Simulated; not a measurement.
`[CH3][GeH]([SiH3])[PH2]` and `[CH3][GeH]([CH3])[SiH3]` differ in one atom or group.

PBE0-D4/def2-TZVP geometries, multiplicity 1. Each molecule was computed in one conformer, which needn't be the lowest.

Scalar relativity is left out up to krypton.

| property | `[CH3][GeH]([SiH3])[PH2]` |
| --- | --- |
| HOMO energy (ωB97M-V/def2-TZVPP) / eV | -9.09 |
| HOMO energy (PBE/def2-TZVPP) / eV | -6.08 |
| size of the dipole moment (B3LYP/def2-TZVPP) / D | 0.85 |
| HOMO–LUMO gap (PBE/def2-TZVPP) / eV | 5.11 |
| HOMO–LUMO gap (PBE0/def2-TZVPP) / eV | 6.95 |
| HOMO energy (B3LYP/def2-TZVPP) / eV | -6.90 |

(1) Give the same properties after the change, and the shifts. (Best estimate.)

Results:

(1) The program gave:
| property | `[CH3][GeH]([CH3])[SiH3]` | shift |
| --- | --- | --- |
| HOMO energy (ωB97M-V/def2-TZVPP) / eV | -9.73 | -0.64 |
| HOMO energy (PBE/def2-TZVPP) / eV | -6.61 | -0.53 |
| size of the dipole moment (B3LYP/def2-TZVPP) / D | 0.92 | 0.07 |
| HOMO–LUMO gap (PBE/def2-TZVPP) / eV | 6.31 | 1.20 |
| HOMO–LUMO gap (PBE0/def2-TZVPP) / eV | 8.19 | 1.24 |
| HOMO energy (B3LYP/def2-TZVPP) / eV | -7.50 | -0.60 |

With PBE0 the HOMO falls by 0.60 eV and the LUMO rises by 0.64 eV, so the gap widens by about 1.24 eV. PBE moves the HOMO by -0.53 eV and ωB97M-V by -0.64 eV. Dipoles are sizes alone; their direction can turn.

B3LYP here is the variant with VWN-RPA as its local correlation; programs differ in this.

Positive LUMOs are unbound, so they and the gaps depend on the basis.

Wall times of runs on species here (13 to 14 atoms): PBE0-D4/def2-TZVPP single point (2 runs), 2.8 to 4.7 s each on 2 to 4 threads, plus one NVIDIA H100 GPU for one of the runs; PBE0-D4/def2-TZVP relaxation (2 runs), 9.5 to 48 s each on 2 to 4 threads, plus one NVIDIA H100 GPU for one of the runs. They ran on AMD EPYC 7R13 or Arm Neoverse V2. The hosts and some GPUs were shared with other jobs. The program was a development build.
